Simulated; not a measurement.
Values are calculated unless marked as measured or tabulated.
Fl, configuration [Rn] 5f14 6d10 7s2 7d2 (a chosen configuration; the ground configuration is not known). Level of theory: scalar-relativistic Kohn-Sham, PBEsol, spin-polarised, spherical densities, point nucleus; open shells are filled with parallel spins first (spin-orbit coupling, left out, can overturn this in heavy ions) (a radial shooting solver on a logarithmic mesh with Libxc functionals).

Normalised radial functions P(r) = r R(r), r in bohr:

| r | 6d up | 7d up |
|---|---|---|
| 0.001462 | 0.0001 | 0.0000 |
| 0.002062 | 0.0002 | 0.0000 |
| 0.002908 | 0.0005 | 0.0001 |
| 0.004102 | 0.0013 | 0.0002 |
| 0.005787 | 0.0030 | 0.0005 |
| 0.008162 | 0.0070 | 0.0011 |
| 0.01151 | 0.0160 | 0.0025 |
| 0.01624 | 0.0348 | 0.0054 |
| 0.02291 | 0.0708 | 0.0109 |
| 0.03232 | 0.1297 | 0.0200 |
| 0.04522 | 0.2013 | 0.0311 |
| 0.06379 | 0.2432 | 0.0375 |
| 0.08998 | 0.1653 | 0.0254 |
| 0.1269 | -0.0776 | -0.0121 |
| 0.179 | -0.3125 | -0.0482 |
| 0.2525 | -0.1898 | -0.0288 |
| 0.3562 | 0.2827 | 0.0442 |
| 0.5025 | 0.4525 | 0.0684 |
| 0.7088 | -0.0836 | -0.0176 |
| 0.9998 | -0.7589 | -0.1165 |
| 1.41 | -0.9176 | -0.1086 |
| 1.989 | -0.6190 | 0.0122 |
| 2.784 | -0.2680 | 0.1760 |
| 3.927 | -0.0680 | 0.3296 |
| 5.539 | -0.0094 | 0.4214 |
| 7.813 | -0.0005 | 0.3572 |
| 11.02 | 0.0000 | 0.1752 |
| 15.55 | 0.0000 | 0.0499 |
| 21.93 | 0.0000 | 0.0070 |

6d up: eigenvalue -23.600 eV, 3 radial nodes at r = 0.116, 0.293, 0.682 bohr, <r> = 1.53 bohr, 90 % of the charge inside 2.27 bohr. 7d up: eigenvalue -1.340 eV, 4 radial nodes at r = 0.116, 0.292, 0.673, 1.94 bohr, <r> = 6.72 bohr, 90 % of the charge inside 9.95 bohr.

Cost: the run behind this took 0.48 s of wall time on one thread (processor not recorded).
